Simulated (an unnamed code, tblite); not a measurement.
Isomers of Cu5Se5⁻ (singlet), found by a short tight-binding search and relaxed with PBE-D4/def2-SVP in the unnamed code.

The xTB rows come from tblite.

Other spin states weren't relaxed.

A:

```
atom    x (Å)    y (Å)    z (Å)
 Cu1   1.0217   0.5624  -1.7489
 Cu2  -1.1143   1.1777  -0.8450
 Cu3  -0.5080  -1.3393  -0.8809
 Cu4  -0.8051   0.3402   1.5203
 Cu5   1.3455  -0.4873   0.5573
 Se6  -1.3215  -1.6755   2.4607
 Se7  -0.1529   2.4788   0.8406
 Se8   0.3828  -2.5955   0.8911
 Se9  -0.9926  -0.0974  -2.8157
Se10   2.1444   1.6359   0.0204
```

B:

| atom | x (Å) | y (Å) | z (Å) |
| --- | --- | --- | --- |
| Cu1 | 0.128 | -1.171 | -0.225 |
| Cu2 | 0.324 | 1.285 | -0.957 |
| Cu3 | 0.741 | 0.644 | 1.463 |
| Cu4 | 2.092 | -2.321 | -0.844 |
| Cu5 | 2.338 | -0.080 | -0.317 |
| Se6 | -2.503 | 0.675 | 1.335 |
| Se7 | -1.143 | -0.176 | -2.030 |
| Se8 | -3.239 | -0.045 | -0.741 |
| Se9 | -0.820 | -1.001 | 2.005 |
| Se10 | 2.081 | 2.190 | 0.310 |

Problem. Estimate their order by electronic energy at PBE0-D4/def2-SVP, counted from the lowest.

Solution. A (0.0) < B (268.1), in kJ/mol.

Problem. Do the other levels pick the same lowest one?

Solution. All that were run do. Energies above each level's lowest (kJ/mol):

| level | A | B |
| --- | --- | --- |
| GFN1-xTB | 0.0 | 82.8 |
| GFN2-xTB | 0.0 | 50.6 |
| PBE-D4/def2-SVP | 0.0 | 248.9 |
| r2SCAN-D4/def2-SVP | 0.0 | 282.4 |
| PBE0-D4/def2-SVP | 0.0 | 268.1 |
Point groups (tolerance 0.1 Å): A not assigned, B not assigned. Lower isomers may exist.

Timing (inputs of 10 atoms) on Arm Neoverse V1: PBE0-D4/def2-SVP single point in the unnamed code (2 runs), 41 to 42 s each on 6 threads. The hosts were shared with other jobs. The unnamed code was a development build.
